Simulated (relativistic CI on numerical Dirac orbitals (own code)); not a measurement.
**Fm²⁺: O4,5 absorption edge**

Computed with this model: Dirac-Coulomb-Breit CI, orbitals from a KLI potential per configuration, QED by a radiative potential, valence Slater integrals scaled by 0.8, multiplet model of core-to-valence dipole absorption; configurations [Rn] 5f12 → [Xe] 4f14 5d9 5f13 6s2 6p6; 300 K; Lorentzian 1 eV and Gaussian 0.3 eV FWHM. Energies are those of the free ion, without screening or charge transfer. The branching ratio is the share of the lower-energy edge in the whole absorption, uncertain by about 0.02 where the edges overlap. S is read from ⟨S²⟩ = S(S + 1).

Field parameters in Wybourne normalisation; cubic f-shell fields have B⁴₄ = √(5/14) B⁴₀ and B⁶₄ = −√(7/2) B⁶₀. The field is a parameter set, without covalency.

free ion: ground-state S = 0.98, centroid 137.94 eV. Peaks (eV, height): 133.2 (41), 137.2 (76), 140.0 (100).

Oh, B40 = -3340, B60 = -1340 cm⁻¹: ground-state S = 0.98, centroid 137.99 eV. Peaks (eV, height): 133.2 (44), 137.2 (78), 140.2 (100).

Strongest unbroadened transitions for Oh, B40 = -3340, B60 = -1340 cm⁻¹:

| Energy (eV) | Relative strength |
| --- | --- |
| 133.20 | 4.6 |
| 133.21 | 8.9 |
| 133.24 | 3.0 |
| 133.27 | 28.8 |
| 133.28 | 21.4 |
| 137.25 | 1.0 |
| 137.31 | 82.0 |
| 137.35 | 18.2 |
| 137.37 | 9.5 |
| 137.38 | 8.2 |
| 139.62 | 1.3 |
| 140.04 | 2.8 |
| 140.15 | 8.7 |
| 140.16 | 16.8 |
| 140.20 | 26.9 |
| 140.23 | 100.0 |
| 154.42 | 0.8 |
| 154.43 | 1.0 |
